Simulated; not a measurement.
Saddle point of CH$_{9}$AsOSi, singlet (CH₆OSi ([CH3][O][SiH3]) + AsH₃ → SiAsH₅ ([SiH3][AsH2]) + CH₄O ([CH3][OH]); bonds formed: Si1–As8, O2–H7; bonds broken: Si1–O2, H7–As8), PBE0-D4/def2-TZVP structure:

| atom | x (Å) | y (Å) | z (Å) |
| --- | --- | --- | --- |
| Si1 | 0.2349 | 0.1498 | 1.4196 |
| O2 | 0.6065 | -0.2305 | -0.3107 |
| C3 | 0.4646 | -1.5338 | -0.9100 |
| H4 | 1.0190 | 1.2362 | 2.0404 |
| H5 | -1.1581 | -0.0290 | 1.8891 |
| H6 | 0.9261 | -1.1131 | 1.8502 |
| H7 | 0.0209 | 0.5745 | -0.6787 |
| As8 | -1.0364 | 2.2478 | -0.0235 |
| H9 | -0.5912 | -1.7495 | -1.0789 |
| H10 | 1.0115 | -1.5317 | -1.8504 |
| H11 | 0.8943 | -2.2611 | -0.2252 |
| H12 | -0.2849 | 2.7046 | -1.2733 |
| H13 | -2.1070 | 1.5358 | -0.8487 |

Energies are electronic, without zero-point energy. Barriers and step energies count from the start structure reached by relaxing down the imaginary mode; all methods use the PBE0-D4 structures, on which another method's saddle can fall below an end. Basis: def2-TZVPP, with def2-QZVPP for the basis limit; cores frozen in the correlated methods. Filled d shells of the heavier atoms are correlated. The def2 sets are not built for correlating such inner shells, so the correlated values are less sure here. B3LYP uses VWN-RPA correlation. Extrapolation: Hartree–Fock as exp(−7.88 √X), correlation as X^−2.97.

```tsv
method	barrier (kcal/mol)	step energy (kcal/mol)
SPW92	27.53	9.95
PBE-D4	34.63	9.23
BLYP-D4	?	13.51
r2SCAN-D4	39.13	12.40
B97M-V	45.17	14.43
PBE0-D4	38.38	10.22
B3LYP-D4	42.92	14.02
r2SCAN0-D4	41.01	12.52
BHLYP-D4	?	15.43
CAM-B3LYP-D4	45.14	15.52
wB97X-V	44.77	13.66
wB97M-V	42.39	13.64
B2PLYP	44.38	14.39
PBE-QIDH	41.57	12.16
RPA on PBE	46.18	14.53
HF	59.88	18.35
MP2	?	13.85
CCSD	47.34	14.31
CCSD(T)	44.48	13.62
```

Problem. Fill in the withheld barriers. (To be estimated.)

Solution. By the calculation: MP2 42.44; BLYP-D4 40.26; BHLYP-D4 47.34 kcal/mol. Each is the energy of the saddle less that of the start structure, by the same method.

For comparison, the barrier by CCSD(T) at an estimated basis limit (MP2 extrapolated from triple and quadruple zeta, plus CCSD(T) − MP2 in triple zeta) is 42.76 kcal/mol.

T1 diagnostic: at most 0.013.

Labels in which every atom is bracketed show which atoms are joined, not bond orders.

For scale, one of the runs: CCSD(T)/def2-TZVPP, 278 basis functions, launched by `dft run in.yaml --threads 8 --pin off --events-out ev --progress --plain --max-ram 19148MiB`. Hardware: 8 CPU threads of an Arm Neoverse V2, shared host. Wall time 3.2 min; peak host memory 7.8 GiB.
